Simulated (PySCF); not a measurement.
A side-by-side comparison of computed properties.

First species: C5H7ClO.
Geometry (GFN2-xTB, Å), atoms numbered from 1 in this order:
```
atom  x, y, z in Å
C1    -2.1847   -0.1567   -0.1854
C2    -0.6817   -0.3255   -0.3660
C3     0.1088    0.5416    0.5441
C4     1.4470    0.5842    0.6202
C5     2.2931   -0.2457   -0.2099
O6     1.9865   -1.0393   -1.0440
Cl7    4.0204    0.0265    0.1371
H8    -2.7218   -0.8024   -0.8752
H9    -2.4818   -0.4177    0.8280
H10   -2.4822    0.8718   -0.3783
H11   -0.3961   -0.1053   -1.3991
H12   -0.3929   -1.3681   -0.2029
H13   -0.4601    1.1912    1.1976
H14    1.9448    1.2450    1.3117
```

Second species: C₇H₁₀O.
Atom-mapped SMILES: `[CH2:1]=[C:2](/[CH:3]=[CH:4]\[CH3:5])[C:6]([CH3:7])=[O:8]` (hydrogens: H9, H10 on C1; H11 on C3; H12 on C4; H13, H14, H15 on C5; H16, H17, H18 on C7)

Levels: PBE0/def2-SVPD for dipole moment, HOMO energy, LUMO energy, HOMO–LUMO gap, static isotropic polarisability and electronic spatial extent ⟨r²⟩ about the centre of nuclear charge; TDDFT PBE0/def2-SVPD for lowest singlet excitation; TDA PBE0/def2-SVPD for lowest triplet excitation (Tamm–Dancoff); GFN2-xTB for rotational constant A and rotational constant C. Geometries: GFN2-xTB. Each structure is a single optimised conformer of the isolated species, non-relativistic unless stated; the electronic structure was computed with PySCF and density fitting.

Dipoles, sizes and rotational constants follow the conformer. The torsions of the flexible species, by atom-mapped SMILES:
- `[CH3:1][CH2:2]/[CH:3]=[CH:4]\[C:5](=[O:6])[Cl:7]`: C1–C2–C3–C4 179°, C3–C4–C5–O6 1°
- `[CH2:1]=[C:2](/[CH:3]=[CH:4]\[CH3:5])[C:6]([CH3:7])=[O:8]`: C1–C2–C3–C4 137°, C1–C2–C6–C7 140°

```tsv
property	column X	column Y
dipole moment	3.65 D	3.00 D
HOMO energy	-8.34 eV	-7.11 eV
LUMO energy	-2.24 eV	-1.54 eV
HOMO–LUMO gap	6.10 eV	5.57 eV
lowest singlet excitation	4.31 eV	3.83 eV
lowest triplet excitation (Tamm–Dancoff)	3.45 eV	3.19 eV
static isotropic polarisability	81.3 au	88.4 au
electronic spatial extent ⟨r²⟩ about the centre of nuclear charge	1307 bohr²	999 bohr²
rotational constant A	7.469 GHz	2.602 GHz
rotational constant C	0.838 GHz	1.360 GHz
```

(1) Which column belongs to which species?

(2) How does each property change from the first species to the second?

## Answers

(1) Column X is the first species and column Y the second. The first has 14 atoms and 62 electrons, the second 18 and 60.

(2) dipole moment -0.65 D; HOMO energy +1.23 eV; LUMO energy +0.70 eV; HOMO–LUMO gap -0.53 eV; lowest singlet excitation -0.48 eV; lowest triplet excitation (Tamm–Dancoff) -0.26 eV; static isotropic polarisability +7.1 au; electronic spatial extent ⟨r²⟩ about the centre of nuclear charge -308 bohr²; rotational constant A -4.867 GHz; rotational constant C +0.522 GHz.

On the first: The 8 singlets span 4.31 to 7.56 eV, and their oscillator strengths add up to 0.46. The vertical singlet–triplet gap S1 − T1 is 0.86 eV (TDDFT singlet less Tamm–Dancoff triplet).

On the second: In wavenumbers S1 is 30900 cm⁻¹ (1 eV = 8065.54 cm⁻¹).

Of two timed runs behind this (TDDFT PBE0/def2-SVPD; inputs of 14 to 18 atoms), the shorter needed 63 s of wall time and the longer 89 s, on one thread of Arm Neoverse N1 (where recorded). Some hosts were shared with other jobs.
